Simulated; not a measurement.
Reactions of `COB(O)F`.

Program: an electronic-structure code. Geometries: PBE0-D4/def2-TZVP. ΔE: electronic, gas phase. CCSD(T)/CBS is the MP2 limit (def2-TZVPP, def2-QZVPP) plus CCSD(T) − MP2 in def2-TZVPP, frozen cores. This one scheme is used for every species. def2 core potentials past Kr. For Ge, Se, Ta outer-core shells are correlated without core-valence functions, which leaves a few kJ/mol of doubt a bond. Scalar relativity is left out up to krypton. One conformer a species, not always the lowest.

```tsv
reaction	CCSD/CBS(def2) (kcal/mol)
`COB(O)F` + `C[O][GeH]([OH])[OH]` → `COB(O)OC` + `[OH][GeH]([OH])[F]`	-3.9
`COB(O)F` + `OCBF` → `COCBF` + `OB(O)F`	-1.7
`COB(O)F` + `NC1CCCC1` → `COB(N)F` + `OC1CCCC1`	8.1
`COB(O)F` + `C[SiH](O)F` → `OB(O)F` + `CO[SiH](C)F`	-0.4
`COB(O)F` + `[F][Ta]([F])([F])([Cl])[Cl]` → `COB(O)Cl` + `[F][Ta]([F])([F])([F])[Cl]`	8.2
`COB(O)F` + H–F → `COB(F)F` + H₂O	-3.6
`COB(O)F` + `CC(S)N[SiH3]` → `COB(F)S` + `CC(O)N[SiH3]`	18.9
`COB(O)F` + `Cl[SiH2][SeH]` → `C[Se][SiH2]Cl` + `OB(O)F`	-13.3
`COB(O)F` + `BN=C` → `C=NB(O)F` + `BOC`	9.0
`COB(O)F` + `C=N` → `C=NB(O)F` + CH₃OH	17.3
```

Question: Give the CCSD(T)/CBS values in the same order. (Estimate.)

Answer: Computed: -3.9, -1.8, 8.0, -0.4, 8.2, -3.4, 18.8, -13.9, 9.2, 17.2 kcal/mol.

Largest T1 diagnostic: 0.018, for `[F][Ta]([F])([F])([F])[Cl]`.

Wall-clock times of runs on species here: PBE0-D4/def2-TZVP vibrational analysis (20 runs), 0.8 s to 3.4 min each. They ran on 2 to 4 threads of various AMD EPYC, Arm Neoverse and Intel Xeon processors (where recorded), plus one NVIDIA H100 GPU for one of the runs. Some shared hosts and GPUs; development build.
